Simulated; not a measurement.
`BN([SiH3])[SiH2][SiH3]` + HCl → `BN([SiH3])[SiH2]Cl` + SiH₄ at 600 K and 1 bar (cleavage of the Si–Si bond).

Calculated with an electronic-structure code (gas phase, PBE0-D4/def2-TZVP geometries, no zero-point term in ΔE). CBS: MP2 limit from def2 TZ/QZ plus the TZ coupled-cluster correction, frozen cores. This one scheme is used for every species. One conformer a species, not always the lowest.

| species | CCSD(T)/CBS energy (Eh) | H − E (kJ/mol) | S (J/(mol·K)) |
| --- | --- | --- | --- |
| `BN([SiH3])[SiH2][SiH3]` | -952.80471 | 338.8 | 546.1 |
| HCl | -460.38127 | 35.4 | 207.2 |
| `BN([SiH3])[SiH2]Cl` | -1121.76437 | 263.7 | 488.5 |
| SiH₄ | -291.46306 | 108.7 | 242.3 |

H − E and S are ideal-gas, rigid-rotor, harmonic terms from PBE0-D4/def2-TZVP, for one conformer and one mirror image of each species. 1 Eh = 2625.50 kJ/mol, R = 8.31446 J/(mol·K).

Question: By hand: ΔE, ΔH, ΔS and ΔG.

Answer: ΔE = (-1121.76437) + (-291.46306) − (-952.80471) − (-460.38127) = -0.04145 Eh = -108.8 kJ/mol. Δ(H − E) = 263.7 + 108.7 − 338.8 − 35.4 = -1.8, so ΔH = -110.6 kJ/mol. ΔS = 488.5 + 242.3 − 546.1 − 207.2 = -22.5 J/(mol·K). ΔG = -110.6 − 600 × (-22.5)/1000 = -97.1 kJ/mol.

Question: By hand: the equilibrium constant, and the temperature at which ΔG would vanish if ΔH and ΔS stayed fixed.

Answer: log₁₀ K = −ΔG/(RT ln 10) = 8.5. ΔG = 0 at ΔH/ΔS = 4916 K, far beyond where these terms or the molecules hold.

ΔH outweighs TΔS. A doubt of 5 kJ/mol in ΔE shifts log₁₀ K by 0.4 here. Other conformers and mirror images would add mixing entropy, several J/(mol·K) or more a flexible species. Modes under 60 cm⁻¹, often nearly free rotors, make the harmonic entropy too high. These are equilibria of isolated gas molecules and say nothing of rates. Largest T1 diagnostic: 0.013 (customary marks: 0.02 for closed shells, 0.045 for open ones).

Wall times of runs on species here (2 to 15 atoms): PBE0-D4/def2-TZVP relaxation (4 runs), 0.65 s to 1.9 min each; PBE0-D4/def2-TZVP vibrational analysis (4 runs), 1.5 s to 5.3 min each. They ran on 2 to 4 threads of Arm Neoverse V1 or Arm Neoverse V2 (where recorded). Some hosts were shared with other jobs. The program was a development build.
